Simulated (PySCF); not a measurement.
Ligands exchanged one at a time, B N(CH3)2-I. All species are isolated molecules in the gas phase. One relaxed conformer stands for each flexible species; it need not be the lowest. Strings in code marks are SMILES.

Computed with ωB97X-D3(BJ)/def2-TZVP // B3LYP-D3(BJ)/def2-SVP (PySCF 2.14.0). Excitations are Tamm–Dancoff values on a coarser integration grid. The basis has no diffuse functions, so Rydberg states are missing or too high.

| species | S1 excitation (TDA) (eV) | S1–T1 gap (TDA) (eV) | S1 oscillator strength |
|---|---|---|---|
| 0 of 3 N(CH3)2 replaced by I (`CN(C)B(N(C)C)N(C)C`) | 6.32 | 0.08 | 0.008 |
| 1 of 3 N(CH3)2 replaced by I (`CN(C)B(I)N(C)C` (C–N–B–I torsion 150°, I–B–N–C torsion -24°)) | 6.41 | 1.00 | … |
| 2 of 3 N(CH3)2 replaced by I (`CN(C)B(I)I` (C–N–B–I torsion 0°)) | 5.74 | 0.56 | … |
| 3 of 3 N(CH3)2 replaced by I | 4.05 | 0.12 | … |

### Question
Complete the blanks.

### Answer

- 1 of 3 N(CH3)2 replaced by I (`CN(C)B(I)N(C)C` (C–N–B–I torsion 150°, I–B–N–C torsion -24°)), S1 oscillator strength: 0.061
- 2 of 3 N(CH3)2 replaced by I (`CN(C)B(I)I` (C–N–B–I torsion 0°)), S1 oscillator strength: 0.000
- 3 of 3 N(CH3)2 replaced by I, S1 oscillator strength: 0.000
